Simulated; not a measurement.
Results of a calculation; reference values are marked as such.
Species: Fm II. Configuration: [Xe] 4f14 5d10 5f12 6s1 6p6 7s2 (not the ground configuration).

Code: a radial shooting solver on a logarithmic mesh with Libxc functionals. Model: scalar-relativistic Kohn-Sham, PBE, spin-polarised, spherical densities, finite nucleus; open shells are filled with parallel spins first (spin-orbit coupling, left out, can overturn this in heavy ions); Fermi nuclear charge, rms radius 5.89 fm (estimated from 0.836 A^(1/3) + 0.57 fm).

Energy parts (eV):
part                       energy
total                  -943973.17
kinetic                1153304.69
electron-nucleus      -2428440.37
Hartree                 346127.75
exchange-correlation    -14965.23

Orbitals (lengths in bohr, moments of r in powers of bohr):
| orbital | occ. | eigenvalue (eV) | <r^4> |
|---|---|---|---|
| 1s up | 1 | -142572.5 | 1.239e-07 |
| 1s down | 1 | -142572.4 | 1.239e-07 |
| 2s up | 1 | -27560.77 | 0.00001623 |
| 2s down | 1 | -27560.70 | 0.00001623 |
| 2p up | 3 | -22158.76 | 0.00001624 |
| 2p down | 3 | -22158.70 | 0.00001624 |
| 3s up | 1 | -7147.786 | 0.0005708 |
| 3s down | 1 | -7147.446 | 0.0005708 |
| 3p up | 3 | -5676.224 | 0.0007308 |
| 3p down | 3 | -5675.864 | 0.0007308 |
| 3d up | 5 | -4559.152 | 0.0005718 |
| 3d down | 5 | -4558.857 | 0.0005718 |
| 4s up | 1 | -1914.257 | 0.01106 |
| 4s down | 1 | -1913.995 | 0.01106 |
| 4p up | 3 | -1435.191 | 0.01610 |
| 4p down | 3 | -1434.952 | 0.01609 |
| 4d up | 5 | -1009.580 | 0.01977 |
| 4d down | 5 | -1009.312 | 0.01976 |
| 4f up | 7 | -579.1558 | 0.02008 |
| 4f down | 7 | -578.7861 | 0.02006 |
| 5s up | 1 | -448.8010 | 0.1803 |
| 5s down | 1 | -447.8005 | 0.1797 |
| 5p up | 3 | -295.3846 | 0.3072 |
| 5p down | 3 | -294.1340 | 0.3057 |
| 5d up | 5 | -149.9212 | 0.5917 |
| 5d down | 5 | -148.3844 | 0.5881 |
| 6s up | 1 | -72.7863 | 4.249 |
| 6s down | 0 | -70.8905 | 4.347 |
| 6p up | 3 | -36.8020 | 11.40 |
| 6p down | 3 | -35.4249 | 12.02 |
| 5f up | 7 | -18.0272 | 4.243 |
| 5f down | 5 | -16.2912 | 4.649 |
| 7s up | 1 | -11.1448 | 217.3 |
| 7s down | 1 | -10.9781 | 226.3 |
| 6d up | 0 | -8.6643 | 119.8 |
| 6d down | 0 | -8.2465 | 136.0 |
| 7p up | 0 | -5.9682 | 806.5 |
| 7p down | 0 | -5.8887 | 842.9 |

The highest occupied level is 7s down at -10.978 eV. The configuration is held as typed, so some empty levels lie below it. The density falls to 0.001 e/bohr^3 at r = 4.66 bohr.

The run behind this took 0.53 s of wall time on one thread (processor not recorded).
